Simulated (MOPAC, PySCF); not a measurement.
CH7BN2, SMILES `NBCN`, neutral singlet in the gas phase. 

Z-matrix (Å, degrees):
```
C
H 1 1.0958
H 1 1.1062 2 105.52
N 1 1.4713 2 108.34 3 121.56
H 4 1.0130 1 111.47 2 -69.46
H 4 1.0130 5 107.21 1 120.88
B 1 1.5771 2 110.68 3 -115.31
N 7 1.3918 1 121.79 2 25.80
H 8 1.0061 7 123.22 1 177.03
H 8 1.0077 9 113.43 7 -179.66
H 7 1.1986 8 117.76 9 -0.72
```
Charge 0, multiplicity 1.

All levels are single points at this geometry (B3LYP-D3(BJ)/def2-TZVP); Pople sets use spherical d functions. Orbital energies aren't observables, and empty levels follow the basis.

```json
[
 {"level": "B3LYP-D3(BJ)/def2-TZVP in PySCF", "HOMO (eV)": "-6.25", "LUMO (eV)": "0.33", "gap (eV)": "6.59", "dipole (D)": "1.88", "vertical IE, Delta-SCF (eV)": "8.99"},
 {"level": "PBE-D3(BJ)/def2-TZVP in PySCF", "HOMO (eV)": "-4.97", "LUMO (eV)": "-0.41", "gap (eV)": "4.57", "dipole (D)": "1.89", "vertical IE, Delta-SCF (eV)": "8.68"},
 {"level": "B3LYP/6-31G* in PySCF", "HOMO (eV)": "-5.75", "LUMO (eV)": "0.99", "gap (eV)": "6.74", "dipole (D)": "2.02", "vertical IE, Delta-SCF (eV)": "8.69"},
 {"level": "BP86/6-31G* in PySCF", "HOMO (eV)": "-4.53", "LUMO (eV)": "0.09", "gap (eV)": "4.62", "dipole (D)": "2.05", "vertical IE, Delta-SCF (eV)": "–"},
 {"level": "SVWN5/6-31G* in PySCF", "HOMO (eV)": "-4.44", "LUMO (eV)": "-0.05", "gap (eV)": "4.38", "dipole (D)": "2.10", "vertical IE, Delta-SCF (eV)": "8.47"},
 {"level": "HF/6-31G* in PySCF", "HOMO (eV)": "-10.04", "LUMO (eV)": "5.07", "gap (eV)": "15.11", "dipole (D)": "1.97", "vertical IE, Delta-SCF (eV)": "7.79"},
 {"level": "HF/STO-3G in PySCF", "HOMO (eV)": "-8.17", "LUMO (eV)": "9.15", "gap (eV)": "17.32", "dipole (D)": "1.93", "vertical IE, Delta-SCF (eV)": "–"},
 {"level": "AM1 in MOPAC", "HOMO (eV)": "-9.53", "LUMO (eV)": "2.64", "gap (eV)": "12.18", "dipole (D)": "2.04", "vertical IE, Delta-SCF (eV)": "–"},
 {"level": "PM3 in MOPAC", "HOMO (eV)": "-8.76", "LUMO (eV)": "1.84", "gap (eV)": "10.60", "dipole (D)": "2.86", "vertical IE, Delta-SCF (eV)": "–"}
]
```
